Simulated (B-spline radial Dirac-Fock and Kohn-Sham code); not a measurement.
## Th⁺ in Watson spheres of different radius

The computed values come from a radial atomic solver: Dirac-Fock (average of configuration) total-energy differences with a finite nucleus, the Breit interaction including its frequency dependence, and self-energy and vacuum-polarisation corrections. The ion, [Rn] 6d1 7s2, sits in a hollow sphere of charge Q = -1, a simple model of the Madelung potential. Inside the sphere an electron's potential energy is raised by the constant 14.40·|Q|/R eV, so binding energies fall by about that much as long as the orbitals stay inside.

```tsv
radius (Å)	14.40 |Q|/R (eV)	1s (eV)	2s (eV)	2p1/2 (eV)	2p3/2 (eV)	3s (eV)	3p1/2 (eV)	3p3/2 (eV)	3d3/2 (eV)	3d5/2 (eV)	4s (eV)	4p1/2 (eV)	4p3/2 (eV)	4d3/2 (eV)	4d5/2 (eV)	4f5/2 (eV)	4f7/2 (eV)	5s (eV)	5p1/2 (eV)	5p3/2 (eV)	5d3/2 (eV)	5d5/2 (eV)	6s (eV)	6p1/2 (eV)	6p3/2 (eV)	6d (eV)	7s (eV)
2.2	6.55	109653.4	20488.8	19703.8	16311.2	5202.6	4848.9	4064.8	3504.2	3345.5	1347.4	1188.7	984.8	730.0	692.4	355.9	346.7	309.4	246.8	200.5	105.4	98.49	55.80	35.39	27.08	6.23	5.51
2.4	6.00	109653.8	20489.2	19704.1	16311.6	5203.0	4849.2	4065.1	3504.5	3345.9	1347.7	1189.0	985.1	730.4	692.7	356.2	347.0	309.8	247.1	200.8	105.7	98.82	56.14	35.74	27.43	6.59	5.78
```

From the smallest to the largest radius 1s moves by +0.3 eV, while the constant potential alone would give +0.5 eV; the difference comes from charge outside the sphere and its screening.
